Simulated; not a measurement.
**Nudged elastic band run: CH2B2Cl2**

Input:

```yaml
crystal:
  periodic: [false, false, false]
  atoms:
    - { symbol: B, position_ang: [-0.066097, 0.696204, -0.778482] }
    - { symbol: C, position_ang: [-0.412565, -0.657483, -0.323965] }
    - { symbol: Cl, position_ang: [-1.857967, -1.585611, -0.492128] }
    - { symbol: B, position_ang: [0.472094, -0.432754, 0.827618] }
    - { symbol: Cl, position_ang: [1.71116, 0.887464, 0.050515] }
    - { symbol: H, position_ang: [-0.47598, 1.706385, -1.292218] }
    - { symbol: H, position_ang: [0.629355, -0.614216, 2.00867] }
basis:
  gaussian: { orbitals: def2-SVP }
hamiltonian:
  xc: pbe
neb:
  order_check: false
  images: 7
  f_tol: 0.05
  max_iterations: 60
  initial_path: idpp
  final_atoms:
    - { symbol: B, position_ang: [-0.42186527, 0.76517999, -0.44276183] }
    - { symbol: C, position_ang: [-0.57486433, -0.66513646, -0.20809533] }
    - { symbol: Cl, position_ang: [-1.60616116, -1.96928622, -0.5545841] }
    - { symbol: B, position_ang: [0.64924013, -0.28121437, 0.47328141] }
    - { symbol: Cl, position_ang: [2.04336909, -0.69669296, 1.44718561] }
    - { symbol: H, position_ang: [-0.8026416, 1.80370319, -0.92237059] }
    - { symbol: H, position_ang: [0.71292315, 1.04343582, 0.20735483] }
```

Command:

```bash
$ dft run input.yaml --threads 1 --pin off --max-ram 2048MiB --backend cpu --events-out ev --progress --plain --runs-dir out
```

Output, in part (warnings, iteration lines):

```
NEB end point (image 0): max|allowed force component| = 7.263e-3 eV/Å (the criterion of neb.relax_end_points is 1.000e-2)
NEB end point (image 8): max|allowed force component| = 6.853e-3 eV/Å (the criterion of neb.relax_end_points is 1.000e-2)
NEB iter   1: max|band force component| = 2.204e0 eV/Å  barrier→ = 2.5414 eV  barrier← = 3.2178 eV  Δτ_max = 0.1946 Å  (297 SCF iters)
NEB iter   2: max|band force component| = 1.989e0 eV/Å  barrier→ = 1.9435 eV  barrier← = 2.6199 eV  Δτ_max = 0.1990 Å  (240 SCF iters)
NEB iter   3: max|band force component| = 1.064e0 eV/Å  barrier→ = 1.4593 eV  barrier← = 2.1357 eV  Δτ_max = 0.1998 Å  (226 SCF iters)
NEB iter   4: max|band force component| = 1.430e0 eV/Å  barrier→ = 1.1297 eV  barrier← = 1.8061 eV  Δτ_max = 0.1022 Å  (228 SCF iters)
NEB iter   5: max|band force component| = 9.676e-1 eV/Å  barrier→ = 1.0008 eV  barrier← = 1.6773 eV  Δτ_max = 0.1018 Å  (215 SCF iters)
NEB iter   6: max|band force component| = 5.378e-1 eV/Å  barrier→ = 0.9279 eV  barrier← = 1.6043 eV  Δτ_max = 0.2000 Å  (209 SCF iters)
NEB iter   7: max|band force component| = 8.533e-1 eV/Å  barrier→ = 0.9033 eV  barrier← = 1.5797 eV  Δτ_max = 0.0996 Å  (224 SCF iters)
NEB iter   8: max|band force component| = 4.370e-1 eV/Å  barrier→ = 0.8946 eV  barrier← = 1.5710 eV  CI = image 4  Δτ_max = 0.0985 Å  (203 SCF iters)
NEB iter   9: max|band force component| = 2.944e-1 eV/Å  barrier→ = 0.8923 eV  barrier← = 1.5687 eV  CI = image 4  Δτ_max = 0.0993 Å  (206 SCF iters)
NEB iter  10: max|band force component| = 2.510e-1 eV/Å  barrier→ = 0.8888 eV  barrier← = 1.5652 eV  CI = image 4  Δτ_max = 0.1007 Å  (209 SCF iters)
NEB iter  11: max|band force component| = 3.317e-1 eV/Å  barrier→ = 0.8845 eV  barrier← = 1.5609 eV  CI = image 4  Δτ_max = 0.0504 Å  (207 SCF iters)
NEB iter  12: max|band force component| = 2.268e-1 eV/Å  barrier→ = 0.8817 eV  barrier← = 1.5581 eV  CI = image 4  Δτ_max = 0.0502 Å  (207 SCF iters)
NEB iter  13: max|band force component| = 1.373e-1 eV/Å  barrier→ = 0.8799 eV  barrier← = 1.5564 eV  CI = image 4  Δτ_max = 0.0501 Å  (208 SCF iters)
NEB iter  14: max|band force component| = 7.981e-2 eV/Å  barrier→ = 0.8788 eV  barrier← = 1.5552 eV  CI = image 4  Δτ_max = 0.1005 Å  (206 SCF iters)
NEB iter  15: max|band force component| = 1.028e-1 eV/Å  barrier→ = 0.8781 eV  barrier← = 1.5545 eV  CI = image 4  Δτ_max = 0.0501 Å  (208 SCF iters)
NEB iter  16: max|band force component| = 1.073e-1 eV/Å  barrier→ = 0.8775 eV  barrier← = 1.5539 eV  CI = image 4  Δτ_max = 0.0500 Å  (207 SCF iters)
NEB iter  17: max|band force component| = 1.009e-1 eV/Å  barrier→ = 0.8770 eV  barrier← = 1.5535 eV  CI = image 4  Δτ_max = 0.0500 Å  (208 SCF iters)
NEB iter  18: max|band force component| = 1.110e-1 eV/Å  barrier→ = 0.8766 eV  barrier← = 1.5530 eV  CI = image 4  Δτ_max = 0.0500 Å  (207 SCF iters)
NEB iter  19: max|band force component| = 1.458e-1 eV/Å  barrier→ = 0.8761 eV  barrier← = 1.5525 eV  CI = image 4  Δτ_max = 0.0996 Å  (206 SCF iters)
NEB iter  20: max|band force component| = 3.051e-1 eV/Å  barrier→ = 0.8755 eV  barrier← = 1.5520 eV  CI = image 4  Δτ_max = 0.0500 Å  (208 SCF iters)
NEB iter  21: max|band force component| = 3.742e-1 eV/Å  barrier→ = 0.8764 eV  barrier← = 1.5528 eV  CI = image 4  Δτ_max = 0.0250 Å  (205 SCF iters)
NEB iter  22: max|band force component| = 3.256e-1 eV/Å  barrier→ = 0.8748 eV  barrier← = 1.5513 eV  CI = image 4  Δτ_max = 0.0499 Å  (209 SCF iters)
NEB iter  23: max|band force component| = 3.274e-1 eV/Å  barrier→ = 0.8746 eV  barrier← = 1.5510 eV  CI = image 4  Δτ_max = 0.0499 Å  (206 SCF iters)
NEB iter  24: max|band force component| = 3.201e-1 eV/Å  barrier→ = 0.8745 eV  barrier← = 1.5509 eV  CI = image 4  Δτ_max = 0.0999 Å  (199 SCF iters)
NEB iter  25: max|band force component| = 4.377e-1 eV/Å  barrier→ = 0.8744 eV  barrier← = 1.5509 eV  CI = image 4  Δτ_max = 0.0501 Å  (216 SCF iters)
NEB iter  26: max|band force component| = 5.432e-1 eV/Å  barrier→ = 0.8744 eV  barrier← = 1.5508 eV  CI = image 4  Δτ_max = 0.0501 Å  (200 SCF iters)
NEB iter  27: max|band force component| = 4.752e-1 eV/Å  barrier→ = 0.8743 eV  barrier← = 1.5507 eV  CI = image 4  Δτ_max = 0.1004 Å  (201 SCF iters)
NEB iter  28: max|band force component| = 4.195e-1 eV/Å  barrier→ = 0.8742 eV  barrier← = 1.5506 eV  CI = image 4  Δτ_max = 0.0995 Å  (211 SCF iters)
NEB iter  29: max|band force component| = 6.641e-1 eV/Å  barrier→ = 0.8740 eV  barrier← = 1.5505 eV  CI = image 4  Δτ_max = 0.0503 Å  (214 SCF iters)
NEB iter  30: max|band force component| = 4.232e-1 eV/Å  barrier→ = 0.8739 eV  barrier← = 1.5503 eV  CI = image 4  Δτ_max = 0.0506 Å  (207 SCF iters)
NEB iter  31: max|band force component| = 3.257e-1 eV/Å  barrier→ = 0.8738 eV  barrier← = 1.5502 eV  CI = image 4  Δτ_max = 0.0500 Å  (207 SCF iters)
NEB iter  32: max|band force component| = 3.056e-1 eV/Å  barrier→ = 0.8737 eV  barrier← = 1.5502 eV  CI = image 4  Δτ_max = 0.1007 Å  (202 SCF iters)
NEB iter  33: max|band force component| = 3.311e-1 eV/Å  barrier→ = 0.8737 eV  barrier← = 1.5501 eV  CI = image 4  Δτ_max = 0.1007 Å  (203 SCF iters)
NEB iter  34: max|band force component| = 4.106e-1 eV/Å  barrier→ = 0.8736 eV  barrier← = 1.5500 eV  CI = image 4  Δτ_max = 0.0499 Å  (208 SCF iters)
NEB iter  35: max|band force component| = 2.645e-1 eV/Å  barrier→ = 0.8735 eV  barrier← = 1.5500 eV  CI = image 4  Δτ_max = 0.0501 Å  (204 SCF iters)
NEB iter  36: max|band force component| = 2.201e-1 eV/Å  barrier→ = 0.8734 eV  barrier← = 1.5499 eV  CI = image 4  Δτ_max = 0.0502 Å  (196 SCF iters)
NEB iter  37: max|band force component| = 2.471e-1 eV/Å  barrier→ = 0.8733 eV  barrier← = 1.5498 eV  CI = image 4  Δτ_max = 0.0502 Å  (208 SCF iters)
NEB iter  38: max|band force component| = 2.375e-1 eV/Å  barrier→ = 0.8732 eV  barrier← = 1.5496 eV  CI = image 4  Δτ_max = 0.0501 Å  (210 SCF iters)
NEB iter  39: max|band force component| = 3.066e-1 eV/Å  barrier→ = 0.8731 eV  barrier← = 1.5495 eV  CI = image 4  Δτ_max = 0.0250 Å  (209 SCF iters)
NEB iter  40: max|band force component| = 2.191e-1 eV/Å  barrier→ = 0.8730 eV  barrier← = 1.5494 eV  CI = image 4  Δτ_max = 0.0502 Å  (214 SCF iters)
NEB iter  41: max|band force component| = 2.038e-1 eV/Å  barrier→ = 0.8729 eV  barrier← = 1.5493 eV  CI = image 4  Δτ_max = 0.0496 Å  (209 SCF iters)
NEB iter  42: max|band force component| = 1.857e-1 eV/Å  barrier→ = 0.8728 eV  barrier← = 1.5492 eV  CI = image 4  Δτ_max = 0.0501 Å  (205 SCF iters)
NEB iter  43: max|band force component| = 2.582e-1 eV/Å  barrier→ = 0.8727 eV  barrier← = 1.5491 eV  CI = image 4  Δτ_max = 0.0499 Å  (205 SCF iters)
NEB iter  44: max|band force component| = 3.780e-1 eV/Å  barrier→ = 0.8726 eV  barrier← = 1.5490 eV  CI = image 4  Δτ_max = 0.0499 Å  (205 SCF iters)
NEB iter  45: max|band force component| = 5.151e-1 eV/Å  barrier→ = 0.8725 eV  barrier← = 1.5489 eV  CI = image 4  Δτ_max = 0.0999 Å  (203 SCF iters)
NEB iter  46: max|band force component| = 9.927e-1 eV/Å  barrier→ = 0.8723 eV  barrier← = 1.5488 eV  CI = image 4  Δτ_max = 0.0995 Å  (211 SCF iters)
NEB iter  47: max|band force component| = 1.225e0 eV/Å  barrier→ = 0.8722 eV  barrier← = 1.5486 eV  CI = image 4  Δτ_max = 0.0496 Å  (211 SCF iters)
NEB iter  48: max|band force component| = 1.108e0 eV/Å  barrier→ = 0.8720 eV  barrier← = 1.5484 eV  CI = image 4  Δτ_max = 0.1000 Å  (212 SCF iters)
NEB iter  49: max|band force component| = 9.576e-1 eV/Å  barrier→ = 0.8718 eV  barrier← = 1.5482 eV  CI = image 4  Δτ_max = 0.2000 Å  (212 SCF iters)
NEB iter  50: max|band force component| = 3.258e0 eV/Å  barrier→ = 0.8716 eV  barrier← = 1.5480 eV  CI = image 4  Δτ_max = 0.0998 Å  (222 SCF iters)
NEB iter  51: max|band force component| = 5.535e-1 eV/Å  barrier→ = 0.8713 eV  barrier← = 1.5478 eV  CI = image 4  Δτ_max = 0.0606 Å  (211 SCF iters)
NEB iter  52: max|band force component| = 4.819e-1 eV/Å  barrier→ = 0.8711 eV  barrier← = 1.5475 eV  CI = image 4  Δτ_max = 0.1982 Å  (212 SCF iters)
NEB iter  53: max|band force component| = 9.011e-1 eV/Å  barrier→ = 0.8708 eV  barrier← = 1.5473 eV  CI = image 4  Δτ_max = 0.1009 Å  (217 SCF iters)
NEB iter  54: max|band force component| = 5.453e-1 eV/Å  barrier→ = 0.8705 eV  barrier← = 1.5469 eV  CI = image 4  Δτ_max = 0.1992 Å  (212 SCF iters)
NEB iter  55: max|band force component| = 4.642e-1 eV/Å  barrier→ = 0.8700 eV  barrier← = 1.5465 eV  CI = image 4  Δτ_max = 0.2000 Å  (213 SCF iters)
NEB iter  56: max|band force component| = 8.816e-1 eV/Å  barrier→ = 0.8696 eV  barrier← = 1.5460 eV  CI = image 4  Δτ_max = 0.0990 Å  (219 SCF iters)
NEB iter  57: max|band force component| = 3.062e-1 eV/Å  barrier→ = 0.8690 eV  barrier← = 1.5454 eV  CI = image 4  Δτ_max = 0.2000 Å  (209 SCF iters)
NEB iter  58: max|band force component| = 1.341e0 eV/Å  barrier→ = 0.8684 eV  barrier← = 1.5449 eV  CI = image 4  Δτ_max = 0.0959 Å  (219 SCF iters)
NEB iter  59: max|band force component| = 4.943e-1 eV/Å  barrier→ = 0.8679 eV  barrier← = 1.5444 eV  CI = image 4  Δτ_max = 0.1605 Å  (208 SCF iters)
NEB iter  60: max|band force component| = 3.686e-1 eV/Å  barrier→ = 0.8674 eV  barrier← = 1.5438 eV  CI = image 4  Δτ_max = 0.0473 Å  (216 SCF iters)
Error: NEB band did not converge after 60 iterations: max|band force component| = 3.69e-1 eV/Å (threshold 5.0e-2); raise `neb.max_iterations` in a new run, which can start from the last band evaluated (`neb.initial_path`, with `crystal.atoms` and `neb.final_atoms` set to its first and last images), …
```

The run ended unconverged. The band didn't meet its force threshold, so its energies are provisional: the largest band force was still 0.37 eV/Å, and over the last iterations the top stayed at 0.87 eV. Neighbouring images lie up to 1.9 Å apart, so the band is torn or far too coarse. Inner images lie below an end point, which means an intermediate or an end that isn't the lowest structure nearby. The orbitals stay closed-shell, which can raise the energy where a bond breaks towards radicals; this wasn't checked here.

Final band (atoms are numbered from 1 in the order of the input):

```
image  path coordinate (Å)  energy (eV)  B1–Cl5 (Å)  dihedral Cl3–C2–B4–H7 (°)
    0                 0.00         0.00        1.97                         -7
    1                 1.72         0.01        1.98                          4
    2                 3.44         0.01        3.32                         -8
    3                 5.16         0.01        4.10                        -20
    4                 6.89         0.87        4.07                        -90
    5                 8.82        -0.12        4.26                       -170
    6                10.76        -1.57        3.87                        179
    7                12.70         0.28        4.22                        179
    8                14.64        -0.68        3.43                       -180
```

The run took 17 min on 1 thread of Arm Neoverse V1 (shared host), peak memory 0.13 GiB.
